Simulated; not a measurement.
Bk III, 95 electrons, occupied as [Rn] 5f9 (the NIST ground configuration).

Calculated with a radial shooting solver on a logarithmic mesh with Libxc functionals: scalar-relativistic Kohn-Sham, exchange-only LDA, spin-polarised, spherical densities, point nucleus; open shells are filled with parallel spins first (spin-orbit coupling, left out, can overturn this in heavy ions).

Energy parts (eV):
| part | energy |
|---|---|
| total | -872149.11 |
| kinetic | 1053378.10 |
| electron-nucleus | -2232904.33 |
| Hartree | 320823.18 |
| exchange | -13446.06 |

Orbitals (lengths in bohr, moments of r in powers of bohr; r(max) is where P^2 peaks; r(90%) holds 90 % of the orbital's charge):
orbital  occ.  eigenvalue (eV)    r(max)  r(90%)   <1/r>
1s up       1        -132285.9  0.007341  0.0234   136.0
1s down     1        -132286.0  0.007341  0.0234   136.0
2s up       1        -25257.41   0.04438  0.0827   32.06
2s down     1        -25257.38   0.04438  0.0827   32.06
2p up       3        -20545.82   0.03858  0.0819   25.85
2p down     3        -20545.79   0.03858  0.0819   25.85
3s up       1        -6492.044    0.1261   0.201   11.74
3s down     1        -6491.448    0.1261   0.201   11.74
3p up       3        -5202.010    0.1304   0.213   10.02
3p down     3        -5201.387    0.1304   0.213   10.02
3d up       5        -4179.577    0.1068   0.200   9.235
3d down     5        -4179.072    0.1068   0.200   9.235
4s up       1        -1712.002    0.2801   0.420   5.140
4s down     1        -1711.555    0.2801   0.420   5.139
4p up       3        -1291.973    0.3023   0.460   4.445
4p down     3        -1291.555    0.3023   0.460   4.445
4d up       5        -903.3165    0.3048   0.487   4.014
4d down     5        -902.8548    0.3049   0.487   4.014
4f up       7        -502.5670    0.2617   0.495   3.676
4f down     7        -501.9245    0.2617   0.495   3.677
5s up       1        -399.0052    0.5736   0.847   2.361
5s down     1        -396.9505    0.5730   0.845   2.366
5p up       3        -265.7081    0.6411   0.967   2.014
5p down     3        -263.1239    0.6401   0.965   2.019
5d up       5        -135.0669    0.7185    1.15   1.683
5d down     5        -132.0361    0.7167    1.15   1.688
5f up       7         -17.5378    0.8999    1.97   1.105
5f down     2         -14.5727    0.8991    2.08   1.084
6s up       1         -68.6482     1.209    1.88   1.001
6s down     1         -65.7223     1.212    1.90  0.9928
6p up       3         -37.5671     1.466    2.41  0.7752
6p down     3         -35.3715     1.479    2.46  0.7609

The highest occupied level is 5f down at -14.573 eV. The density falls to 0.001 e/bohr^3 at r = 3.63 bohr.

Time and hardware: the run behind this needed 0.36 s of wall time on one thread (processor not recorded).
